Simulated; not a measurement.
Consider the cleavage of the Al–Si bond: `O[SiH]([AlH2])S` + `CCCS` → `CCC[S][AlH2]` + `O[SiH2]S`.

Isolated molecules relaxed with PBE0-D4/def2-TZVP; ΔE leaves out vibrations. CCSD(T)/CBS is the MP2 limit (def2-TZVPP, def2-QZVPP) plus CCSD(T) − MP2 in def2-TZVPP, frozen cores. DFT in def2-TZVPP. B3LYP here is the variant with VWN-RPA as its local correlation; programs differ in this. Each species was taken in one conformer, which may not be the lowest. Close contacts that the SMILES don't draw, and that count in the energies: S···Al 2.49 Å in `O[SiH]([AlH2])S`.

`O[SiH]([AlH2])S`:

```xyz
9

O    -1.149    1.653    0.894
Si    0.210    0.732    0.749
Al    0.438   -1.526   -0.028
S     0.754    0.465   -1.496
H    -1.980    1.176    0.913
H     1.328    1.620    1.159
H     1.829   -2.245    0.205
H    -0.899   -2.225   -0.522
H    -0.531    0.350   -1.875
```

`CCCS`:

Cartesian coordinates in Å:
```
C 1.038 -0.838 -0.215
C -0.172 -0.131 -0.795
C -1.075 0.502 0.250
S -0.344 1.882 1.173
H 0.741 -1.605 0.507
H 1.702 -0.135 0.293
H 1.620 -1.328 -0.998
H -0.776 -0.848 -1.365
H 0.150 0.640 -1.501
H -1.955 0.942 -0.226
H -1.439 -0.244 0.961
H 0.511 1.163 1.916
```

`CCC[S][AlH2]`:

Cartesian coordinates in Å:
```
C -1.775 0.653 1.008
C -0.931 0.202 -0.172
C 0.076 -0.859 0.226
S 1.026 -1.515 -1.194
Al 2.693 -0.132 -1.282
H -1.153 1.070 1.804
H -2.492 1.421 0.709
H -2.341 -0.181 1.432
H -1.569 -0.190 -0.969
H -0.396 1.057 -0.599
H -0.429 -1.724 0.663
H 0.767 -0.473 0.979
H 3.754 -0.322 -2.438
H 2.771 0.994 -0.168
```

`O[SiH2]S`:

```xyz
7

O     0.785    1.280   -0.059
Si   -0.453    0.230    0.183
S     0.121   -1.817    0.007
H     1.589    1.134    0.444
H    -1.004    0.304    1.559
H    -1.460    0.603   -0.833
H     0.422   -1.733   -1.300
```

```
        level  ΔE (kJ/mol)
        B3LYP       -116.0
HF/def2-QZVPP       -146.2
```

(1) What does CCSD(T)/CBS give? (Best estimate.)

Largest T1 diagnostic among the species: 0.013.

Results:

(1) The calculation gave: -116.9 kJ/mol. The listed levels differ from it by 0.9, -29.3 kJ/mol.

In def2-TZVPP, CCSD(T) changes the Hartree–Fock value by +31.2 kJ/mol (the triples alone add +4.2 kJ/mol) and MP2 changes it by +22.4 kJ/mol. From PBE to PBE0 (25 % exact exchange), in def2-TZVPP and without D4, ΔE moves by −8.8 kJ/mol.

CCSD(T)/CBS has its own doubt, a few kJ/mol and more with outer-core shells, so smaller differences from it don't rank the levels.

Wall-clock times of runs on species here (7 to 14 atoms): PBE0-D4/def2-TZVPP single point (4 runs), 2.4 to 4.9 s each on 2 to 4 threads; MP2/def2-QZVPP single point (4 runs), 21 to 38 s each on 2 to 4 threads; PBE0-D4/def2-TZVP relaxation (4 runs), 14 to 51 s each on 2 to 4 threads; CCSD(T)/def2-TZVPP single point (4 runs), 49 s to 15 min each on 2 to 4 threads; PBE0-D4/def2-TZVP vibrational analysis (2 runs), 1.9 to 2.3 min each on 2 threads. They ran on various AMD EPYC, Arm Neoverse and Intel Xeon processors. The hosts were shared, and the program was a development build.
